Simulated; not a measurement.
Problem. Isoelectronic series with 49 electrons, all held in the configuration [Kr] 4d10 4f3, which need not be the ground one along the series. All-electron calculation, Dirac Kohn-Sham, PBE, spin-unpolarised, spherical densities, point nucleus; open shells fill j = l - 1/2 first. Program: a radial shooting solver on a logarithmic mesh with Libxc functionals. Total energies (hartree) and orbital eigenvalues (Ry):

| ion | E (hartree) | 4f5/2 | 4d5/2 | 4d3/2 |
|---|---|---|---|---|
| Ac40+ | -24841.9248 | -130.5643 | -151.4166 | -154.6695 |
| Pu45+ | -28413.4890 | -161.9621 | -184.8228 | -189.1876 |
| Es50+ | -32325.6364 | -196.5558 | -221.4233 | -227.1654 |
| Rf55+ | -36619.8061 | -234.3473 | -261.2220 | -268.6484 |
| Fl65+ | -46608.7876 | -319.5330 | -350.4242 | -362.3234 |

Estimate the row of Mt60+.

Solution. E (hartree) -41353.1723; 4f5/2 -275.3391; 4d5/2 -304.2223; 4d3/2 -313.6849.

Time and hardware: 6 timed runs behind this needed 0.18 s of wall time each, on one thread (processor not recorded).
